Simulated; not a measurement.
Reaction (ligand exchange at the Si–N bond): `C=N[SiH](N)[SiH3]` + `BO` → `BO[SiH](N)[SiH3]` + `C=N`

Computed with an electronic-structure code on PBE0-D4/def2-TZVP structures; ΔE is electronic, products minus reactants. CCSD(T)/CBS adds triple-zeta CCSD(T) − MP2 to the extrapolated MP2 energy (def2 sets, frozen cores). This one scheme is used for every species. DFT in def2-TZVPP. B3LYP here is the variant with VWN-RPA as its local correlation; programs differ in this. One conformer a species, not always the lowest.

| level | ΔE (kJ/mol) | difference from CCSD(T)/CBS |
| --- | --- | --- |
| PBE-D4 | -46.0 | 9.6 |
| r2SCAN-D4 | -52.5 | 3.1 |
| B3LYP-D4 | -52.9 | 2.7 |
| ωB97M-V | -54.6 | 1.0 |
| B2PLYP | -53.3 | 2.3 |
| PBE | -45.9 | 9.7 |
| r2SCAN | -52.5 | 3.1 |
| PBE0 | -49.2 | 6.4 |
| B3LYP | -52.5 | 3.1 |
| HF/def2-TZVPP | -60.7 | -5.1 |
| MP2/def2-TZVPP | -52.0 | 3.6 |
| CCSD/def2-TZVPP | -57.2 | -1.6 |
| CCSD(T)/def2-TZVPP | -55.7 | -0.1 |
| HF/def2-QZVPP | -61.5 | -5.9 |
| HF/CBS(def2) | -61.6 | -6.0 |
| MP2/CBS(def2) | -51.8 | 3.8 |
| CCSD(T)/CBS | -55.6 | 0 |

Largest T1 diagnostic among the species: 0.014.

From PBE to PBE0 (25 % exact exchange), in def2-TZVPP and without D4, ΔE moves by −3.3 kJ/mol. In def2-TZVPP, CCSD(T) changes the Hartree–Fock value by +4.9 kJ/mol (the triples alone add +1.5 kJ/mol) and MP2 changes it by +8.7 kJ/mol.

CCSD(T)/CBS has its own doubt, a few kJ/mol and more with outer-core shells, so smaller differences from it don't rank the levels.

Wall-clock times of runs on species here (5 to 13 atoms): PBE-D4/def2-TZVPP single point (4 runs), 0.75 to 3.4 s each; B3LYP-D4/def2-TZVPP single point (4 runs), 0.85 to 6.5 s each; PBE0-D4/def2-TZVP relaxation (4 runs), 3.9 to 46 s each; CCSD(T)/def2-TZVPP single point (4 runs), 2.5 s to 4.7 min each. They ran on 2 to 4 threads of Arm Neoverse V1 (where recorded). Some hosts were shared, and the program was a development build.
